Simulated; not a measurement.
CH3Cl2ISi can be A, `ClC[SiH](Cl)I`, or B, `C[Si](Cl)(Cl)I`.

Program: an electronic-structure code. Geometries: PBE0-D4/def2-TZVP. ΔE: electronic, gas phase. CBS: MP2 limit from def2 TZ/QZ plus the TZ coupled-cluster correction, frozen cores. Functionals use def2-TZVPP. B3LYP here is the variant with VWN-RPA as its local correlation; programs differ in this. Elements past krypton have def2 core potentials. For I outer-core shells are correlated without core-valence functions, which leaves a few kJ/mol of doubt a bond. Each species was taken in one conformer, which may not be the lowest.

A:

Z-matrix (Å, degrees):
```
C
Si 1 1.872
Cl 1 1.779 2 109.0
H 1 1.090 2 111.8 3 -120.0
H 1 1.091 2 110.2 3 118.6
I 2 2.423 1 110.2 3 66.9
Cl 2 2.049 1 107.3 3 -173.0
H 2 1.476 1 111.3 3 -54.1
```

B:

```xyz
8

C    -0.3158    0.2226    0.9961
Si    0.1755   -0.1254   -0.7480
Cl   -1.3273   -1.1100   -1.7194
Cl    0.5301    1.6237   -1.7412
I     2.1838   -1.4908   -0.8251
H    -1.2188    0.8373    1.0068
H     0.4863    0.7560    1.5094
H    -0.5138   -0.7134    1.5213
```

Task: Which isomer does CCSD(T)/CBS put lower? Give the gap. (Best estimate.)

Result: Computed: B, by 42.9 kcal/mol.

Task: Give E(B) − E(A) in kcal/mol with PBE0-D4, B3LYP-D4, MP2/def2-TZVPP, PBE-D4, B3LYP, LDA (SPW92), HF/def2-TZVPP. (Estimate.)

Result: the program gave: PBE0-D4 -43.0, B3LYP-D4 -42.6, MP2/def2-TZVPP -44.4, PBE-D4 -42.0, B3LYP -41.9, LDA (SPW92) -42.3, HF/def2-TZVPP -42.6. None reverses the order clearly.

Task: Does the order hold for the free energy at 298.15 K (harmonic terms from PBE0-D4)? (Best estimate.)

Result: Computed: Yes: G(B) − G(A) = -41.5 kcal/mol, for one conformer each. Modes under 60 cm⁻¹, often nearly free rotors, make the harmonic entropy too high.

Largest T1 diagnostic: 0.009.

Leaving LDA and LC-ωPBE aside and taking each functional with its dispersion term where it has one, the values, not all of them listed here, spread over 3.7 kcal/mol, from B97M-V to BLYP-D4. At CCSD(T), def2-SVP lies +1.2 kcal/mol from the extrapolated value and def2-TZVPP +0.5 kcal/mol.

Wall-clock times of runs on species here (8 atoms): BLYP-D4/def2-TZVPP single point (2 runs), 1.4 to 3.2 s each; LC-wPBE/def2-TZVPP single point, 3.5 s; PBE0-D4/def2-TZVPP single point (2 runs), 3.7 to 8.5 s each; B3LYP-D4/def2-TZVPP single point (2 runs), 5.5 to 8 s each; PBE0-D4/def2-TZVP relaxation (2 runs), 20 to 37 s each; CCSD(T)/def2-TZVPP single point (2 runs), 99 s to 4.6 min each. They ran on 4 threads of Intel Xeon Platinum 8581C (where recorded). Some hosts were shared with other jobs. The program was a development build.
